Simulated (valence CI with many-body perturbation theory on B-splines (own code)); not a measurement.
## Ladder of approximations for Cn40+

Calculated by valence CI with perturbative core correlation (CI+MBPT): four valence electrons over a frozen Dirac-Fock core [Xe] 4f14, radial functions for each j: 9 s, 9 p, 10 d, 8 f, 5 g, 3 h, 1 i, with the one-electron correlation potential Σ1 (screened to all orders), the two-electron term Σ2, the three-electron term Σ3, Breit, model QED; selected single and double excitations, second order for the rest (own B-spline code, finite nucleus).

The last digits are not significant, and no measured levels were compared; by estimate large intervals hold to a few tenths of a per cent, small ones and those within an open d or f shell to about a per cent. The list stops below the first excitations out of the core. Only levels of the ground parity were solved; by the run's estimate the other parity begins above the list, which can be wrong where configurations are misplaced. The start configuration was taken from a lighter ion of the sequence.

Each rung adds one term. CI alone is the Dirac-Coulomb CI over the frozen core; QED comes last and gives the full result, which names the levels. Energies are above (5d3/2^4) J=0 on the same rung, in eV.

Levels are named by their leading jj configuration (3d3/2^4 stands for four electrons in 3d with j = 3/2), which in mixed levels can hold well under half, so a name can repeat and another be missing. Letters in brackets count levels of one name in rising energy.

```tsv
Level	CI alone	+ Σ1	+ Σ2	+ Σ3	+ Breit	Full
(5d3/2^3 5d5/2) J=1	37.02	37.30	37.43	37.47	36.94	37.03
(5d3/2^3 5d5/2) J=4	41.65	41.94	41.80	41.78	41.19	41.27
(5d3/2^3 5d5/2) J=2	42.48	42.77	42.71	42.69	42.13	42.22
(5d3/2^3 5d5/2) J=3	43.56	43.85	43.68	43.64	43.08	43.16
(5d3/2^2 5d5/2^2) J=2 [a]	76.87	77.43	77.66	77.69	76.63	76.80
(5d3/2^2 5d5/2^2) J=0 [a]	76.96	77.53	77.89	77.88	76.84	77.00
(5d3/2^2 5d5/2^2) J=4 [a]	78.52	79.09	79.18	79.20	78.09	78.25
(5d3/2^2 5d5/2^2) J=3 [a]	78.87	79.44	79.52	79.52	78.43	78.60
(5d3/2^2 5d5/2^2) J=5	80.61	81.18	81.08	81.07	79.92	80.09
(5d3/2^2 5d5/2^2) J=6	82.03	82.60	82.39	82.39	81.20	81.36
(5d3/2^2 5d5/2^2) J=1	81.74	82.31	82.43	82.40	81.33	81.50
(5d3/2^2 5d5/2^2) J=3 [b]	82.77	83.34	83.32	83.28	82.19	82.35
(5d3/2^2 5d5/2^2) J=4 [b]	83.54	84.11	84.05	83.96	82.83	82.99
(5d3/2^2 5d5/2^2) J=2 [b]	83.67	84.24	84.28	84.23	83.13	83.30
(5d3/2^2 5d5/2^2) J=2 [c]	87.51	88.08	88.30	88.21	87.14	87.31
(5d3/2^2 5d5/2^2) J=4 [c]	89.51	90.08	89.89	89.79	88.69	88.86
(5d3/2^2 5d5/2^2) J=2 [d]	93.58	94.15	94.06	93.89	92.82	92.99
(5d3/2^2 5d5/2^2) J=0 [b]	98.97	99.55	99.60	99.38	98.35	98.51
(5d3/2 5d5/2^3) J=4 [a]	118.42	119.27	119.62	119.61	117.99	118.24
```

Task: How does the ionisation energy move along the ladder, and which term matters most?

Result: CI alone 1488.9, + Σ1 1491.6, + Σ2 1493.6, + Σ3 1493.6, + Breit 1492.3, + QED 1492.4 eV. The largest step is Σ1, 2.7 eV.

The run behind this took 2.5 min of wall time on one thread of Arm Neoverse V1. The host was shared, so the time is rough.
